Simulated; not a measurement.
Yb II, configuration [Xe] 4f14 6s1. Calculated with a radial shooting solver on a logarithmic mesh with Libxc functionals: Dirac Kohn-Sham, BLYP, spin-unpolarised, spherical densities, point nucleus.

Spin-orbit splittings of the eigenvalues, e(l+1/2) - e(l-1/2), with zeta = 2 splitting/(2l+1) and mean radii in bohr:

| shell | occ. | splitting (eV) | zeta (eV) | <r> j=l-1/2 | <r> j=l+1/2 |
|---|---|---|---|---|---|
| 2p | 6 | 1047 | 698.3 | 0.06871 | 0.07622 |
| 3p | 6 | 222.3 | 148.2 | 0.2061 | 0.2201 |
| 3d | 10 | 48.57 | 19.43 | 0.1935 | 0.1978 |
| 4p | 6 | 50.36 | 33.58 | 0.4956 | 0.5280 |
| 4d | 10 | 9.165 | 3.666 | 0.5535 | 0.5650 |
| 4f | 14 | 1.318 | 0.3764 | 0.7754 | 0.7989 |
| 5p | 6 | 6.104 | 4.069 | 1.368 | 1.487 |

Cost: the calculation behind this took 0.19 s of wall time on one thread (processor not recorded).
